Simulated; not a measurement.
Results of a calculation; reference values are marked as such.
Mc I, 115 electrons, occupied as [Rn] 5f14 6d10 7s2 7p2 7d1 (a chosen configuration; the ground configuration is not known). Code: a radial shooting solver on a logarithmic mesh with Libxc functionals. Model: Dirac Kohn-Sham, SOGGA, spin-unpolarised, spherical densities, finite nucleus; open shells are shared between the two j in proportion to 2j + 1; Fermi nuclear charge, rms radius 6.1 fm (estimated from 0.836 A^(1/3) + 0.57 fm).

Normalised radial functions P(r) = r R(r) (large component), r in bohr:

r	6d5/2	7s1/2	7d3/2
0.0018	0.0001	0.0814	0.0000
0.002579	0.0003	0.0849	0.0001
0.003668	0.0007	0.0809	0.0002
0.005215	0.0018	0.0650	0.0004
0.007475	0.0048	0.0317	0.0009
0.01063	0.0117	-0.0182	0.0020
0.01511	0.0272	-0.0761	0.0041
0.02166	0.0600	-0.1160	0.0083
0.0308	0.1167	-0.0936	0.0149
0.04415	0.1953	0.0163	0.0231
0.06277	0.2477	0.1435	0.0268
0.08926	0.1795	0.1249	0.0161
0.1279	-0.0754	-0.1029	-0.0133
0.1819	-0.3203	-0.2102	-0.0359
0.2587	-0.1756	0.0892	-0.0126
0.3708	0.3317	0.2899	0.0418
0.5272	0.4276	-0.1461	0.0392
0.7496	-0.2044	-0.4335	-0.0373
1.074	-0.8541	0.1234	-0.0899
1.528	-0.8776	0.7574	-0.0448
2.172	-0.5092	0.7605	0.0676
3.114	-0.1746	0.3721	0.1905
4.427	-0.0343	0.0951	0.2791
6.295	-0.0031	0.0109	0.3243
9.023	-0.0001	0.0004	0.3259
12.83	0.0000	0.0000	0.2141
18.24	0.0000	0.0000	0.0803
26.15	0.0000	0.0000	0.0144

6d5/2: eigenvalue -23.478 eV, 3 radial nodes at r = 0.117, 0.295, 0.684 bohr, <r> = 1.51 bohr, 90 % of the charge inside 2.24 bohr. 7s1/2: eigenvalue -22.009 eV, 6 radial nodes at r = 0.00946, 0.0423, 0.111, 0.239, 0.482, 1.02 bohr, <r> = 2.04 bohr, 90 % of the charge inside 2.92 bohr. 7d3/2: eigenvalue -0.700 eV, 4 radial nodes at r = 0.111, 0.281, 0.644, 1.78 bohr, <r> = 8.72 bohr, 90 % of the charge inside 13.5 bohr.

Run time: the run behind this took 0.27 s of wall time on one thread of Arm Neoverse V2. The host was shared with other jobs.
